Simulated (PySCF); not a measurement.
Choosing a molecule for a target property.

Species are written as SMILES; each is one conformer at its optimised geometry, gas phase, non-relativistic unless stated. Electronic properties by PySCF.

The conformers computed, where there is a choice (atom-mapped SMILES and torsion angles):
- `[CH2:1]=[CH:2][C:3](=[CH2:4])[C:5](=[CH2:6])[CH3:7]`: C1–C2–C3–C4 -179°, C2–C3–C5–C6 81°
- `[CH:1]#[C:2][SiH2:3][SiH:4]([SiH3:5])[SiH3:6]`: C2–Si3–Si4–Si5 51°
- `[O:1]=[CH:2][c:3]1[cH:4][cH:5][cH:6][o:7]1`: O1–C2–C3–C4 0°

The conformers of `C1=C[C@H]2CC[C@@H]1C2` aren't listed.

Question: Wanted: smallest rotational constant between 1.8 GHz and 1.9 GHz (GFN2-xTB) and lowest singlet excitation below 5.65 eV (TDDFT CAM-B3LYP/def2-SVPD), at GFN2-xTB geometries. Which candidate meets both?
A. `C(=C)C(=C)C(C)=C`
B. `Fc1cccs1`
C. `CC1=CC=CCC1`
D. `Cc1cpc(F)cn1`
E. `[C-]#[N+]C`
F. `O=CC1=CC=CO1`
G. `C#C[SiH2][SiH]([SiH3])[SiH3]`

Answer: A. Computed values:
```csv
species,smallest rotational constant,lowest singlet excitation
C#C[SiH2][SiH]([SiH3])[SiH3],0.739 GHz,6.00 eV
Cc1cpc(F)cn1,0.997 GHz,4.28 eV
O=CC1=CC=CO1,1.651 GHz,3.91 eV
CC1=CC=CCC1,1.712 GHz,4.84 eV
C(=C)C(=C)C(C)=C,1.847 GHz,5.59 eV
Fc1cccs1,2.014 GHz,5.71 eV
[C-]#[N+]C,10.329 GHz,8.12 eV
```

Question: Wanted: electronic spatial extent ⟨r²⟩ about the centre of nuclear charge between 300 bohr² and 600 bohr² (CAM-B3LYP/def2-SVPD) and HOMO energy below -9 eV (CAM-B3LYP/def2-SVPD), at GFN2-xTB geometries. Which candidate meets both?
A. `C=C(C=C)C(=C)C`
B. `C#C[SiH2][SiH]([SiH3])[SiH3]`
C. `CC1=CC=CCC1`
D. `[C-]#[N+]C`
E. `FC(Cl)Cl`
F. `CC1=NC=C(F)P=C1`
G. `O=Cc1ccco1`

Answer: E. Computed values:
| species | electronic spatial extent ⟨r²⟩ about the centre of nuclear charge | HOMO energy |
| --- | --- | --- |
| [C-]#[N+]C | 151 bohr² | -10.14 eV |
| FC(Cl)Cl | 469 bohr² | -10.65 eV |
| O=Cc1ccco1 | 687 bohr² | -8.55 eV |
| CC1=CC=CCC1 | 762 bohr² | -7.19 eV |
| C=C(C=C)C(=C)C | 800 bohr² | -7.92 eV |
| CC1=NC=C(F)P=C1 | 1100 bohr² | -8.83 eV |
| C#C[SiH2][SiH]([SiH3])[SiH3] | 1759 bohr² | -9.12 eV |

Question: Wanted: lowest triplet excitation (Tamm–Dancoff) below 3.2 eV (TDA CAM-B3LYP/def2-SVPD) and dipole moment below 1.5 D (CAM-B3LYP/def2-SVPD), at GFN2-xTB geometries. Which candidate meets both?
A. `Fc1cccs1`
B. `ClC(Cl)F`
C. `CC1=CC=CCC1`
D. `C(c1ccco1)=O`
E. `C=CC(=C)C(=C)C`

Answer: C. Computed values:
```
       species  lowest triplet excitation (Tamm–Dancoff)  dipole moment
   CC1=CC=CCC1                                   2.92 eV         0.66 D
  C(c1ccco1)=O                                   3.11 eV         3.78 D
C=CC(=C)C(=C)C                                   3.23 eV         0.33 D
      Fc1cccs1                                   3.70 eV         1.72 D
      ClC(Cl)F                                   6.33 eV         1.33 D
```

Question: Wanted: static isotropic polarisability below 40 au (CAM-B3LYP/def2-SVPD) and HOMO–LUMO gap above 9.4 eV (CAM-B3LYP/def2-SVPD), at GFN2-xTB geometries. Which candidate meets both?
A. `Fc1cccs1`
B. `ClC(F)Cl`
C. `C=C(C=C)C(C)=C`
D. `[C-]#[N+]C`
E. `C1=C[C@H]2CC[C@@H]1C2`
F. `CC1=CC=CCC1`
G. `C#C[SiH2][SiH]([SiH3])[SiH3]`

Answer: D. Computed values:
```
                     species  static isotropic polarisability  HOMO–LUMO gap
                  [C-]#[N+]C                          29.7 au       11.22 eV
                    ClC(F)Cl                          43.3 au       11.08 eV
                    Fc1cccs1                          61.3 au        8.68 eV
       C1=C[C@H]2CC[C@@H]1C2                          72.9 au        9.63 eV
                 CC1=CC=CCC1                          80.7 au        7.77 eV
              C=C(C=C)C(C)=C                          86.2 au        8.18 eV
C#C[SiH2][SiH]([SiH3])[SiH3]                         138.6 au        9.26 eV
```

Time and hardware: 9 timed runs behind this (TDDFT CAM-B3LYP/def2-SVPD; inputs of 5 to 17 atoms) took 3.7 s to 1.8 min of wall time each (median 39 s), on one thread of Arm Neoverse N1 (where recorded). Some hosts were shared with other jobs, which can slow a run.
